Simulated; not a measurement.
C nanocrystals, hexagonal, H-capped: gap (eV) against size, from the program at PBE-D4/def2-SVP, gas phase, singlets. N counts the atoms other than H and halogen caps. The structures are stationary points that may keep the symmetry of their start.

```tsv
species	geometry	N	N^(−1/3)	gap (eV)
C21H28	PBE-D4/def2-SVP	21	0.362	6.09
C24H30	PBE-D4/def2-SVP	24	0.347	5.76
C28H34	PBE-D4/def2-SVP	28	0.329	5.72
C30H34	PBE-D4/def2-SVP	30	0.322	5.57
C33H36	PBE-D4/def2-SVP	33	0.312	5.42
C39H42	PBE-D4/def2-SVP	39	0.295	5.40
C48H46	PBE-D4/def2-SVP	48	0.275	5.08
```

Question: Fit a straight line in N^(−1/3) and predict the value for C64H62 (N = 64, PBE-D4/def2-SVP geometry).

Answer: With x = N^(−1/3) and y = gap (eV): mean x = 0.3203, mean y = 5.577; Σ(x − x̄)(y − ȳ) = 0.05581, Σ(x − x̄)² = 0.005291; slope b = 10.55, intercept a = ȳ − b·x̄ = 2.198. The residuals of the fitted rows reach 0.10. At x = 0.250 the line gives 2.198 + (10.55 × 0.250) = 4.84; the run gave 5.02, 0.18 more than the line. R² of the fitted rows is 0.95. The intercept, 2.198 eV, is the line's value for infinite size, a rough extrapolation from members this small. The gap is the Kohn–Sham HOMO–LUMO difference.

Run times: 35 timed runs behind this (inputs of 49 to 126 atoms) needed 4.2 to 35 s of wall time each (median 16 s), on one NVIDIA H100 GPU, with 2 to 11 threads of AMD EPYC 7R13. The hosts and some GPUs were shared, so the times are rough. The program was a development build.
